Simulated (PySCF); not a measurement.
H4Al2F2O4, singlet, at a GFN2-xTB geometry (such geometries of metal compounds can be far from the true shape).

PySCF was given this input:
```python
from pyscf import gto, scf, mp

mol = gto.M(
    atom='''
Al    1.35802016    0.01634405   -0.02034823
Al   -1.35802016   -0.01634405    0.02034823
F    -0.01434739    1.19837546    0.00502590
O     2.07830970    0.01884421    1.43971609
H     2.36678436    0.01854016    2.33571943
O     2.09992097    0.03132440   -1.47436273
H     2.17978210    0.03621964   -2.41360397
F     0.01434739   -1.19837546   -0.00502590
O    -2.09992097   -0.03132440    1.47436273
H    -2.17978210   -0.03621964    2.41360397
O    -2.07830970   -0.01884421   -1.43971609
H    -2.36678436   -0.01854016   -2.33571943
''',
    basis='sto-3g',
    verbose=4,
)

mf = scf.RHF(mol)
mf.kernel()

pt = mp.MP2(mf)
pt.kernel()
print('E(MP2) = %.10f' % pt.e_tot)
```

**Question.** What does this run give for the SCF-reference HOMO-LUMO gap, SCF-reference HOMO energy, SCF-reference Mulliken (on the basis functions themselves) charges in atom order, MP2 correlation energy?

**Answer.** 
```
Item                                                                                                                                                                                             Result
--------------------------------------------------------------------------------  ---------------------------------------------------------------------------------------------------------------------
SCF-reference HOMO-LUMO gap                                                                                                                                                                    18.72 eV
SCF-reference HOMO energy                                                                                                                                                                      -8.04 eV
SCF-reference Mulliken (on the basis functions themselves) charges in atom order  Al1 1.29, Al2 1.29, F3 -0.37, O4 -0.65, H5 0.19, O6 -0.64, H7 0.18, F8 -0.37, O9 -0.64, H10 0.18, O11 -0.65, H12 0.19
MP2 correlation energy                                                                                                                                                                       -0.2012 Eh
```
